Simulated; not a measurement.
Results at the PBE0-D4/def2-TZVP geometry: LUMO energy (PBE/def2-TZVPP) -0.91 eV; HOMO–LUMO gap (B3LYP/def2-TZVPP) 9.08 eV; HOMO–LUMO gap (PBE/def2-TZVPP) 6.77 eV.

Each molecule was computed in one conformer, which needn't be the lowest.

Q: Which molecule gave them?
A. `C[BH][GeH2][SiH3]`
B. `NC#C[SiH2][SiH3]`
C. `C[SiH]([SiH3])BN`
D. `N=C(F)F`

A: D. The others give `NC#C[SiH2][SiH3]`: -0.93, 6.22, 4.54; `C[BH][GeH2][SiH3]`: -2.77, 5.34, 3.70; `C[SiH]([SiH3])BN`: -1.59, 6.24, 4.60.

B3LYP here is the variant with VWN-RPA as its local correlation; programs differ in this.

Wall times of runs on species here: PBE0-D4/def2-TZVP vibrational analysis (2 runs), 53 s to 2.7 min each. They ran on 2 to 4 threads of Arm Neoverse N1 or Arm Neoverse V1. Shared hosts; development build.
